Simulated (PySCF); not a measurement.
**Removing the step error of a finite difference**

System: C₂H₇ClGeO₃ (SMILES C[O][Ge]([OH])([Cl])[O]C), singlet, geometry from GFN2-xTB, atoms displaced at random by about 0.03 Å a coordinate. Level: B3LYP/STO-3G, gradient in PySCF. Sums are taken with unrounded values, so a last digit can differ.

Central differences of the energy along z of atom 1 gave a gradient component of -0.022477 Eh/bohr at step 0.05 and -0.020338 Eh/bohr at step 0.2 (atomic units).

Task: Extrapolate to zero step.

Result: The leading error of a symmetric difference goes as h², so A(h) = A0 + c h². Then c = (-0.020338 - (-0.022477))/(0.2² - 0.05²) = 0.0570 (atomic units) and A0 = -0.022477 - c × 0.05² = -0.022620 Eh/bohr. The analytic value from the same program and level (with grid response) is -0.022620 Eh/bohr: the smaller step missed it by 0.000143, the extrapolation by 0.000000.
